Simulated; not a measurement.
Values are calculated unless marked as measured or tabulated.
All-electron atom: Rf V in [Hg] 5f14 6p5 6d1 (not the ground configuration). Code: a radial shooting solver on a logarithmic mesh with Libxc functionals. Model: scalar-relativistic Kohn-Sham, LDA (Slater exchange, VWN5 correlation), spin-polarised, spherical densities, point nucleus; open shells are filled with parallel spins first (spin-orbit coupling, left out, can overturn this in heavy ions).

Unscreened Slater integrals over Kohn-Sham orbitals (cm^-1). They are taken over the spin-up orbitals.

\begin{tabular}{lr}
integral & value \\ \hline
F0(6d,6d) & 99944 \\
F2(6d,6d) & 54453 \\
F4(6d,6d) & 36772 \\
F0(6d,5f) & 122580 \\
F2(6d,5f) & 38867 \\
F4(6d,5f) & 20090 \\
G1(6d,5f) & 17684 \\
G3(6d,5f) & 14454 \\
G5(6d,5f) & 11240 \\
F0(6d,6p) & 113800 \\
F2(6d,6p) & 56279 \\
G1(6d,6p) & 62680 \\
G3(6d,6p) & 39626 \\
F0(6d,6s) & 119540 \\
G2(6d,6s) & 29533 \\
F0(5f,5f) & 214740 \\
F2(5f,5f) & 107400 \\
F4(5f,5f) & 70563 \\
F6(5f,5f) & 51998 \\
F0(5f,6p) & 160910 \\
F2(5f,6p) & 67964 \\
G2(5f,6p) & 39625 \\
G4(5f,6p) & 30066 \\
F0(5f,6s) & 188620 \\
G3(5f,6s) & 55464 \\
F0(6p,6p) & 139570 \\
F2(6p,6p) & 76758 \\
F0(6p,6s) & 153220 \\
G1(6p,6s) & 92216 \\
F0(6s,6s) & 174420 \\
\end{tabular}

Derived for the open shells (J is the average intra-shell exchange parameter used in DFT+U). 6p: J = F2/5 = 15350 cm^-1. 6d: Racah B = F2/49 - 5 F4/441 = 694.4 cm^-1, C = 35 F4/441 = 2918 cm^-1, C/B = 4.20, F4/F2 = 0.675, J = (F2 + F4)/14 = 6516 cm^-1.

Cost: the run behind this needed 0.4 s of wall time on one thread of Arm Neoverse V2. The host was shared with other jobs.
